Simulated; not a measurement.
Consider the formal exchange of groups at the Si–B bond: `CB[SiH](N)N` + `[F][GaH][Cl]` → `N[SiH](N)[Ga]([F])[Cl]` + `BC`.

Program: an electronic-structure code. Geometries: PBE0-D4/def2-TZVP. ΔE: electronic, gas phase. CBS: MP2 limit from def2 TZ/QZ plus the TZ coupled-cluster correction, frozen cores. This one scheme is used for every species. DFT in def2-TZVPP. For Ga outer-core shells are correlated without core-valence functions, which leaves a few kJ/mol of doubt a bond. Scalar relativity is left out up to krypton. Each species was taken in one conformer, which may not be the lowest.

```csv
species,r2SCANh-D4 energy (Eh)
`CB[SiH](N)N`,-467.35157
`[F][GaH][Cl]`,-2485.55293
`N[SiH](N)[Ga]([F])[Cl]`,-2887.01575
`BC`,-65.91172
```

(1) Work out ΔE.

(2) What do rigid-rotor, harmonic-oscillator terms from PBE0-D4/def2-TZVP frequencies (298.15 K, 1 bar) make of the CCSD(T)/CBS value? (Estimate.)

Largest T1 diagnostic among the species: 0.013.

Results:

(1) ΔE = (-2887.01575) + (-65.91172) − (-467.35157) − (-2485.55293) = -0.02297 Eh = -60.3 kJ/mol. CCSD(T)/CBS gives -59.9 kJ/mol.

(2) The program gave: ΔZPE = +3.6 kJ/mol, ΔH = -54.4 kJ/mol, ΔS = 2 J/(mol·K), ΔG = -54.9 kJ/mol. Modes under 50 cm⁻¹ make the entropy rough.

At CCSD(T), def2-SVP lies +7.8 kJ/mol from the extrapolated value and def2-TZVPP +4.4 kJ/mol. From BLYP to BHLYP (50 % exact exchange), in def2-TZVPP and without D4, ΔE moves by +4.9 kJ/mol. Leaving LDA and LC-ωPBE aside and taking each functional with its dispersion term where it has one, the values, not all of them listed here, spread over 16.0 kJ/mol, from BLYP-D4 to B97M-V. LDA lies +3.4 kJ/mol from PBE without D4.

Wall times of runs on species here (4 to 14 atoms): PBE0-D4/def2-TZVPP single point (4 runs), 1.3 to 5.5 s each on 2 to 4 threads, plus one NVIDIA H100 GPU for one of the runs; PBE0-D4/def2-TZVP vibrational analysis (4 runs), 38 s to 9.6 min each on 2 to 4 threads, plus one NVIDIA H100 GPU for one of the runs. They ran on AMD EPYC 7R13 or Arm Neoverse V2 (where recorded). Some hosts and some GPUs were shared with other jobs. The program was a development build.
